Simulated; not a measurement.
`COB(F)F` + CH₃NH₂ → `CNB(F)F` + CH₃OH  (ligand exchange at a B–O bond)

Computed with an electronic-structure code on PBE0-D4/def2-TZVP structures; ΔE is electronic, products minus reactants. CCSD(T)/CBS adds triple-zeta CCSD(T) − MP2 to the extrapolated MP2 energy (def2 sets, frozen cores). This one scheme is used for every species. DFT in def2-TZVPP. HSE06 is defined as in plane-wave codes. Each species was taken in one conformer, which may not be the lowest.

```tsv
level	ΔE (kJ/mol)
PBE0	8.6
HSE06	8.6
```

(1) What does CCSD(T)/CBS give? (Estimate.)

(2) What do rigid-rotor, harmonic-oscillator terms from PBE0-D4/def2-TZVP frequencies (298.15 K, 1 bar) make of the CCSD(T)/CBS value? (An estimate is asked.)

Largest T1 diagnostic among the species: 0.012.

Answers

(1) The calculation gave: +11.4 kJ/mol. The listed levels differ from it by -2.8, -2.8 kJ/mol.

(2) Computed: ΔZPE = -0.4 kJ/mol, ΔH = +10.9 kJ/mol, ΔS = -6 J/(mol·K), ΔG = +12.8 kJ/mol.

In def2-TZVPP, CCSD(T) changes the Hartree–Fock value by −5.4 kJ/mol (the triples alone add −0.2 kJ/mol) and MP2 changes it by −6.6 kJ/mol. At CCSD(T), def2-SVP lies +5.3 kJ/mol from the extrapolated value and def2-TZVPP +1.3 kJ/mol. Leaving LDA and LC-ωPBE aside and taking each functional with its dispersion term where it has one, the values, not all of them listed here, spread over 7.8 kJ/mol, from PBE-D4 to B97M-V.

CCSD(T)/CBS has its own doubt, a few kJ/mol and more with outer-core shells, so smaller differences from it don't rank the levels.

Wall-clock times of runs on species here (6 to 9 atoms): PBE-D4/def2-TZVPP single point (4 runs), 1.1 to 3.9 s each; CCSD(T)/def2-SVP single point (4 runs), 0.55 to 6 s each; PBE0-D4/def2-TZVP relaxation (4 runs), 4.4 to 45 s each; PBE0-D4/def2-TZVP vibrational analysis (4 runs), 25 s to 2.9 min each. They ran on 2 threads (processor not recorded). The program was a development build.
